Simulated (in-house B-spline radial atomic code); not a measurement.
## Bk³⁺: [Ne] 3s1 3p6 3d10 4s2 4p6 4d10 4f14 5s1 5p6 5d10 5f9 6s2 6p6 7s1 (with a hole in an inner shell)

All numbers are computed (Dirac-Kohn-Sham PBE0, spherical fractional occupations; Fermi nucleus of rms radius 5.81532 fm) with an all-electron radial atomic-structure program (B-spline basis), not measured.

Z_r = [3n² - l(l+1)]/(2<r>); Z_e = n√(-2ε); the last column is Slater's effective charge. Values are occupation-weighted means over j. An effective charge above Z reflects the relativistic contraction of the inner shells.

| shell | electrons | ε (eV) | <r> (bohr) | Z_r | Z_e | Slater |
| --- | --- | --- | --- | --- | --- | --- |
| 1s | 2 | -132120 | 0.0126 | 119.02 | 98.54 | 96.70 |
| 2s | 2 | -25362 | 0.052 | 115.38 | 86.35 | 92.85 |
| 2p | 6 | -21197 | 0.04903 | 101.98 | 78.94 | 92.85 |
| 3s | 1 | -6595.9 | 0.1355 | 99.66 | 66.05 | 86.10 |
| 3p | 6 | -5444.7 | 0.1396 | 89.51 | 60.01 | 86.10 |
| 3d | 10 | -4312.6 | 0.1289 | 81.46 | 53.41 | 76.85 |
| 4s | 2 | -1795.6 | 0.2918 | 82.25 | 45.95 | 70.10 |
| 4p | 6 | -1404.9 | 0.3133 | 73.40 | 40.65 | 70.10 |
| 4d | 10 | -980.45 | 0.3258 | 64.46 | 33.96 | 58.85 |
| 4f | 14 | -575.34 | 0.3152 | 57.10 | 26.01 | 47.45 |
| 5s | 1 | -440.54 | 0.5953 | 63.00 | 28.45 | 40.70 |
| 5p | 6 | -316.07 | 0.6641 | 54.96 | 24.10 | 40.70 |
| 5d | 10 | -171.71 | 0.7687 | 44.88 | 17.76 | 27.85 |
| 6s | 2 | -92.743 | 1.285 | 42.04 | 15.67 | 13.45 |
| 6p | 6 | -59.549 | 1.551 | 34.16 | 12.55 | 13.45 |
| 5f | 9 | -42.48 | 1.058 | 29.76 | 8.83 | 18.20 |
| 7s | 1 | -25.489 | 2.973 | 24.72 | 9.58 | 5.20 |

The least bound orbital is 7s1/2 at -25.49 eV, and it is also the most diffuse (<r> = 2.973 bohr). The part-filled 3s shell lies below the filled 6p shell in orbital energy.

Spin-orbit splittings of the orbital energies (j = l + 1/2 above j = l - 1/2 when positive): 2p 5005 eV, 3p 1179 eV, 3d 232.1 eV, 4p 320.3 eV, 4d 58.38 eV, 4f 16.31 eV, 5p 82.23 eV, 5d 12.68 eV, 6p 14.7 eV, 5f 1.943 eV.

For the 1s electron the small component carries 14.4 % of the norm, the zero-frequency Breit interaction raises the level by 612.7 eV, self-energy by 436.3 eV, and vacuum polarisation lowers it by 118 eV.

Caution: exact exchange at fractional occupations of open shells leaves self-interaction of up to several eV.

The run behind this took 1.6 s on one thread (processor not recorded).
